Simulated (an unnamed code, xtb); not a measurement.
## C5H5BOS: 6 structures ranked

6 gas-phase structures of C5H5BOS, from a drawn sample of its isomers (lower ones may exist). Each was relaxed with GFN2-xTB; where two conformers were screened, the lower at r2SCAN-D4/def2-SVP is listed:

A. `O=CC1=CB(S)C=C1`, a singlet
B. `O=CC1=CBC(S)=C1`, a singlet
C. `O=CC1=CC=CB1S`, a singlet
D. `O=CB1C=CC=C1S`, a singlet
E. `O=CC1=CC=C(S)B1`, a singlet
F. `O=CC1=C(S)BC=C1`, a singlet

Question: Make a reasoned guess at their ranking by r2SCAN-D4/def2-SVP single-point energy.

Answer: Calculated order at r2SCAN-D4/def2-SVP: A (0.0), C (0.3), F (25.0), E (30.7), B (34.7), D (40.7) kcal/mol. Less than 1 kcal/mol parts A and C, so the order within that pair means little.

Energies above the lowest of each column, in kcal/mol; the last columns are at PBE0-D3(BJ)/def2-SVP geometries and were run for some of them only (a dash: not run or not comparable):

```
structure  GFN2-xTB  HF/STO-3G  r2SCAN-D4/def2-SVP  PBE0-D3(BJ)/def2-SVP  CCSD(T)/def2-SVP + ΔMP2/def2-TZVPP
        A       1.2        0.0                 0.0                   0.0                                 0.0
        C       0.0        0.5                 0.3                   0.3                                 1.2
        F       9.1       33.3                25.0                  26.4                                29.9
        E      15.4       30.6                30.7                     –                                   –
        B      19.0       30.3                34.7                     –                                   –
        D      32.2       35.5                40.7                     –                                   –
```

CCSD(T)/def2-SVP + ΔMP2/def2-TZVPP puts A lowest of those it was run on; GFN2-xTB picks C. Flexible structures stand in one conformer each, not always the lowest. Frequencies (GFN2-xTB) were run for A, C, F alone. ΔMP2 is the change of the MP2 energy from the smaller to the larger basis.

Over these structures GFN2-xTB departs from r2SCAN-D4/def2-SVP by 6.6 kcal/mol on average once a common shift is removed. The r2SCAN-D4/def2-SVP energy: about 3 s on a shared host (unnamed code).

Hardware for the timed runs behind this: 2 threads of Intel Xeon Platinum 8488C (Sapphire Rapids). The machines were shared with other jobs. The unnamed code was a development build.
